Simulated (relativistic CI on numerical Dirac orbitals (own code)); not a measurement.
**Electric-dipole lines of Md XXII**

These numbers are calculated, not measured: Dirac-Coulomb-Breit CI, KLI orbitals optimised for each configuration, model QED (radiative potential, 1s self-energy scaled to tabulated hydrogen-like ionisation energies), unscaled Slater integrals (own radial code, finite nucleus).

Configurations in the expansion (outside the closed core [Kr] 4d10 4f14 5s2): 5p6 5d10 6s2, 5p6 5d10 6s 5f, 5p6 5d10 6s 6p, 5p6 5d10 6s 6d, 5p6 5d9 6s2 5f, 5p6 5d10 5f 6d, 5p6 5d10 6s 6f, 5p6 5d10 5f 5g, 5p6 5d10 6p 6d, 5p6 5d10 6s 6g, 5p6 5d10 6s 5g, 5p6 5d10 5g 6p, 5p6 5d10 6s 7s, 5p6 5d9 6s2 5g, 5p5 5d10 6s2 5f, 5p6 5d9 6s2 6p, 5p6 5d10 5f 6g, 5p6 5d10 6s 7p, 5p6 5d10 6p 6g, 5p6 5d10 5f2, 5p6 5d9 5f3, 5p6 5d10 6p2, 5p6 5d9 5f 6p2, 5p6 5d10 5f 6p, 5p6 5d9 5f2 6p, 5p6 5d10 6d2, 5p6 5d9 5f 6d2, 5p6 5d10 5g2, 5p6 5d9 5f 5g2, 5p6 5d10 5f 6f, 5p6 5d9 5f2 6f. Double excitations out of closed p, d and f shells are left out; levels of such configurations are missing from the list, as are those of other unlisted configurations, and high levels can miss mixing partners. Some configurations lack a partner that the ground configuration has and come out too high, among them 5p6 5d9 6s2 5g, 5p5 5d10 6s2 5f, 5p6 5d9 6s2 6p.

| λ vac (nm) | Lower | Upper | A (s⁻¹) | gf | Branching (%) |
| --- | --- | --- | --- | --- | --- |
| 6.2961 | 5p6 5d10 6s2 1S_0 [1] | 5p6 5d10 6p 6d 3P°_1 [382] | 7.43e+11 | 1.32e+00 | 62.4 |
| 6.3484 | 5p6 5d10 6s2 1S_0 [1] | 5p6 5d10 6s 7p 3P°_1 [362] | 1.42e+12 | 2.58e+00 | 92.1 |
| 8.1674 | 5p6 5d10 6s 5f 3F°_3 [3] | 5p6 5d10 6s 5g 1G_4 [81] | 2.40e+11 | 2.16e+00 | 23.4 |
| 8.2356 | 5p6 5d10 6s 5f 3F°_2 [2] | 5p6 5d10 6s 5g 3G_3 [78] | 9.41e+11 | 6.70e+00 | 92.0 |
| 8.2642 | 5p6 5d10 6s 5f 3F°_3 [3] | 5p6 5d10 6s 5g 3G_4 [79] | 7.42e+11 | 6.84e+00 | 74.0 |
| 8.3996 | 5p6 5d10 6s 5f 1F°_3 [5] | 5p6 5d10 6s 5g 1G_4 [81] | 7.84e+11 | 7.46e+00 | 76.6 |
| 8.4314 | 5p6 5d10 6s 5f 3F°_4 [4] | 5p6 5d10 6s 5g 3G_5 [80] | 9.80e+11 | 1.15e+01 | 100.0 |
| 11.435 | 5p6 5d10 5f2 3H_4 [6] | 5p6 5d10 5f 6d 3G°_3 [44] | 1.65e+11 | 2.27e+00 | 46.3 |
| 13.296 | 5p6 5d10 6s 6p 3P°_1 [12] | 5p6 5d10 6s 6d 3D_2 [39] | 3.25e+11 | 4.30e+00 | 65.8 |
| 14.142 | 5p6 5d10 5f 6p 3G_4 [24] | 5p6 5d10 5f 6d 3H°_5 [48] | 1.57e+11 | 5.18e+00 | 61.6 |
| 16.574 | 5p6 5d10 6s 5f 1F°_3 [5] | 5p6 5d10 5f 6p 1D_2 [35] | 1.11e+11 | 2.29e+00 | 93.8 |
| 16.735 | 5p6 5d10 6s 5f 3F°_2 [2] | 5p6 5d10 5f 6p 3F_2 [29] | 8.97e+10 | 1.88e+00 | 76.1 |
| 16.797 | 5p6 5d10 6s 5f 3F°_4 [4] | 5p6 5d10 5f 6p 3G_5 [34] | 1.06e+11 | 4.91e+00 | 100.0 |
| 16.804 | 5p6 5d10 6s 5f 3F°_3 [3] | 5p6 5d10 5f 6p 3G_4 [30] | 9.99e+10 | 3.81e+00 | 93.8 |
| 16.826 | 5p6 5d10 6s 5f 3F°_4 [4] | 5p6 5d10 5f 6p 3F_4 [32] | 6.03e+10 | 2.30e+00 | 55.6 |
| 17.101 | 5p6 5d10 6s 5f 1F°_3 [5] | 5p6 5d10 5f 6p 3D_3 [33] | 7.56e+10 | 2.32e+00 | 65.1 |
| 17.151 | 5p6 5d10 6s 5f 3F°_3 [3] | 5p6 5d10 5f 6p 3F_3 [28] | 5.76e+10 | 1.78e+00 | 51.8 |
| 17.313 | 5p6 5d10 6s2 1S_0 [1] | 5p6 5d10 6s 6p 1P°_1 [26] | 1.28e+11 | 1.72e+00 | 100.0 |
| 19.660 | 5p6 5d10 6s 6p 3P°_2 [25] | 5p6 5d10 6s 6d 3D_3 [40] | 1.36e+11 | 5.52e+00 | 46.6 |
| 21.672 | 5p6 5d10 5f 6p 3G_5 [34] | 5p6 5d10 5f 6d 3H°_6 [59] | 8.12e+10 | 7.43e+00 | 67.2 |

Terms are leading LS components. Brackets give the number of a level in order of energy, since labels repeat. The list gives strong lines, with weight on those to low levels, without lines whose two gauges differ by over a factor of 2.5, among the lowest 400 of 5461 levels, so that lines to higher ones, which can be the strongest, are missing. Levels whose partners in the same complex of configurations lie outside the list can be far off, and so can their lines. Rates are taken at the computed energies, electric ones in the length gauge.

At this charge transitions that keep the count of f electrons are usually good to a few per cent. Terms inside the open d or f shell come out 10 to 20 % too wide with unscaled integrals. Levels that differ in their count of f electrons can be misplaced by several ten thousand cm⁻¹, since the correlation energy of f electrons is missing or only estimated; rates across such gaps can be off by orders of magnitude.

**Question.** From the table, what is the radiative lifetime of 5p6 5d10 6s 5g 1G_4?

**Answer.** The listed rates from this level add up to about 1.02e+12 s⁻¹, 100 % of its decay; with all channels τ = 9.77e-13 s.

LS names give the leading component of a level, which can be under half, so a name can repeat, a term be missing and a line seem to break the LS rules.

Cost: the run behind this took 8.3 s of wall time on one thread of Intel Xeon 6975P-C (Granite Rapids). The host was shared with other jobs, which can slow a run.
